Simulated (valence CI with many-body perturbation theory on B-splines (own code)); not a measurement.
# Level structure of Ac XVII

Level of theory: relativistic CI+MBPT: five valence electrons over a frozen Dirac-Fock core [Xe] 4f14, a basis of 7 s, 7 p, 8 d, 6 f, 4 g, 1 h functions for each j, with the one-electron correlation potential Σ1, the two-electron term Σ2, the three-electron term Σ3, Breit, model QED; selected CI, second order for the rest (own B-spline code, finite nucleus).

No measured levels were compared; by estimate terms of the open shell hold to 2 to 4 % of their energy, and close levels can change places. Among the levels kept, up to 290 cm⁻¹ of a level comes from second order outside the variational space, and about a tenth of that is noise between levels of different J, which matters for small intervals. The list stops below the first excitations out of the core. Only levels of the ground parity were solved; by the run's estimate the other parity begins above the list, which can be wrong where configurations are misplaced.

Levels 1 to 37 of 37, with energies above the lowest level, (5d3/2^4 5d5/2) J=5/2. "Leading %" is the weight of the configuration and term that name the level; weights of strongly mixed levels are sums over their largest components and can fall short. In the jj column 3d3/2^4 stands for four electrons in 3d with j = 3/2. Lifetimes count E1, E2, E3, M1 and M2 decay at the calculated energies, and are blank where another channel may lead or the interval is too uncertain; long ones can be off by a factor of two.

| No. | Configuration | Term | J | E (cm⁻¹) | Leading % | Second component | Lifetime | Leading jj |
| --- | --- | --- | --- | --- | --- | --- | --- | --- |
| 1 | 5d⁵ | ⁴P | 5/2 | 0.0 | 29 | 22 % 5d⁵ ⁶S |  | 5d3/2^4 5d5/2 (86 %) |
| 2 | 5d⁵ | ⁶S | 5/2 | 41039 | 38 | 23 % 5d⁵ ²F | 373 μs | 5d3/2^3 5d5/2^2 (78 %) |
| 3 | 5d⁵ | ⁴G | 7/2 | 60334 | 37 | 22 % 5d⁵ ⁴D | 626 μs | 5d3/2^3 5d5/2^2 (98 %) |
| 4 | 5d⁵ | ⁴D | 3/2 | 62249 | 42 | 31 % 5d⁵ ⁴P | 233 μs | 5d3/2^3 5d5/2^2 (96 %) |
| 5 | 5d⁵ | ⁴G | 11/2 | 64683 | 41 | 38 % 5d⁵ ²H |  | 5d3/2^3 5d5/2^2 (96 %) |
| 6 | 5d⁵ | ⁴G | 9/2 | 70041 | 39 | 24 % 5d⁵ ²G | 65.7 ms | 5d3/2^3 5d5/2^2 (92 %) |
| 7 | 5d⁵ | ⁴D | 5/2 | 73230 | 35 | 21 % 5d⁵ ²D | 1.81 ms | 5d3/2^3 5d5/2^2 (84 %) |
| 8 | 5d⁵ | ⁴P | 1/2 | 76505 | 49 | 23 % 5d⁵ ²S | 11.1 ms | 5d3/2^3 5d5/2^2 (83 %) |
| 9 | 5d⁵ | ²F | 7/2 | 82191 | 38 | 29 % 5d⁵ ²G | 6.57 ms | 5d3/2^3 5d5/2^2 (94 %) |
| 10 | 5d⁵ | ²D | 5/2 | 101810 | 32 | 22 % 5d⁵ ⁶S | 131 μs | 5d3/2^2 5d5/2^3 (77 %) |
| 11 | 5d⁵ | ²D | 3/2 | 102040 | 54 | 26 % 5d⁵ ⁴F | 1.09 ms | 5d3/2^3 5d5/2^2 (76 %) |
| 12 | 5d⁵ | ⁴D | 7/2 | 112320 | 52 | 37 % 5d⁵ ⁴G | 267 μs | 5d3/2^2 5d5/2^3 (96 %) |
| 13 | 5d⁵ | ²I | 11/2 | 115440 | 53 | 44 % 5d⁵ ⁴G | 380 μs | 5d3/2^2 5d5/2^3 (97 %) |
| 14 | 5d⁵ | ⁴G | 9/2 | 117980 | 53 | 39 % 5d⁵ ²G | 392 μs | 5d3/2^2 5d5/2^3 (92 %) |
| 15 | 5d⁵ | ⁴D | 1/2 | 120830 | 74 | 14 % 5d⁵ ²S | 213 μs | 5d3/2^2 5d5/2^3 (95 %) |
| 16 | 5d⁵ | ²I | 13/2 | 124910 | 99 |  | 1.76 ms | 5d3/2^2 5d5/2^3 (99 %) |
| 17 | 5d⁵ | ⁴P | 3/2 | 125020 | 52 | 32 % 5d⁵ ⁴F | 120 μs | 5d3/2^2 5d5/2^3 (94 %) |
| 18 | 5d⁵ | ²F | 5/2 | 127000 | 41 | 27 % 5d⁵ ⁴D | 232 μs | 5d3/2^2 5d5/2^3 (93 %) |
| 19 | 5d⁵ | ²H | 9/2 | 137140 | 51 | 47 % 5d⁵ ⁴F | 166 μs | 5d3/2^2 5d5/2^3 (99 %) |
| 20 | 5d⁵ | ²G | 7/2 | 139440 | 61 | 34 % 5d⁵ ²F | 639 μs | 5d3/2^2 5d5/2^3 (98 %) |
| 21 | 5d⁵ | ⁴F | 5/2 | 141190 | 61 | 24 % 5d⁵ ²D | 175 μs | 5d3/2^2 5d5/2^3 (95 %) |
| 22 | 5d⁵ | ²D | 3/2 | 144750 | 88 | 5 % 5d⁵ ⁴D | 409 μs | 5d3/2^2 5d5/2^3 (77 %) |
| 23 | 5d⁵ | ⁴P | 1/2 | 151040 | 35 | 34 % 5d⁵ ²S | 197 μs | 5d3/2^2 5d5/2^3 (72 %) |
| 24 | 5d⁵ | ²G | 7/2 | 152150 | 42 | 38 % 5d⁵ ²F | 285 μs | 5d3/2^2 5d5/2^3 (91 %) |
| 25 | 5d⁵ | ²G | 9/2 | 164160 | 72 | 15 % 5d⁵ ²H | 476 μs | 5d3/2^2 5d5/2^3 (91 %) |
| 26 | 5d⁵ | ⁴P | 5/2 | 172120 | 36 | 24 % 5d⁵ ²F | 72.0 μs | 5d3/2 5d5/2^4 (87 %) |
| 27 | 5d⁵ | ⁴F | 7/2 | 185750 | 31 | 31 % 5d⁵ ²F | 105 μs | 5d3/2 5d5/2^4 (97 %) |
| 28 | 5d⁵ | ²P | 3/2 | 185870 | 63 | 33 % 5d⁵ ²D | 341 μs | 5d3/2^2 5d5/2^3 (88 %) |
| 29 | 5d⁵ | ²D | 5/2 | 189270 | 67 | 21 % 5d⁵ ²F | 174 μs | 5d3/2^2 5d5/2^3 (73 %) |
| 30 | 5d⁵ | ²H | 11/2 | 190640 | 59 | 26 % 5d⁵ ²I | 123 μs | 5d3/2 5d5/2^4 (98 %) |
| 31 | 5d⁵ | ²D | 3/2 | 191180 | 27 | 24 % 5d⁵ ⁴D | 85.0 μs | 5d3/2 5d5/2^4 (86 %) |
| 32 | 5d⁵ | ²G | 9/2 | 200810 | 63 | 15 % 5d⁵ ²H | 151 μs | 5d3/2 5d5/2^4 (90 %) |
| 33 | 5d⁵ | ²D | 5/2 | 207340 | 66 | 22 % 5d⁵ ²F | 131 μs | 5d3/2 5d5/2^4 (74 %) |
| 34 | 5d⁵ | ²G | 7/2 | 211260 | 60 | 31 % 5d⁵ ²F | 147 μs | 5d3/2 5d5/2^4 (93 %) |
| 35 | 5d⁵ | ²P | 1/2 | 224380 | 62 | 29 % 5d⁵ ²S | 136 μs | 5d3/2 5d5/2^4 (82 %) |
| 36 | 5d⁵ | ²D | 3/2 | 247700 | 76 | 17 % 5d⁵ ²P | 90.5 μs | 5d3/2 5d5/2^4 (91 %) |
| 37 | 5d⁵ | ²D | 5/2 | 261250 | 50 | 20 % 5d⁵ ²F | 53.8 μs | 5d5/2^5 (86 %) |

The ionisation energy to 5d⁴ ³P0 of the next ion comes out as 356.54 eV (NIST: 355 ± 3 eV (theoretical)). All 37 levels together are meant to be complete up to 544560 cm⁻¹.

Time and hardware: the run behind this needed 9.2 min on one thread of Arm Neoverse V1. The host was shared with other jobs, which can slow a run.
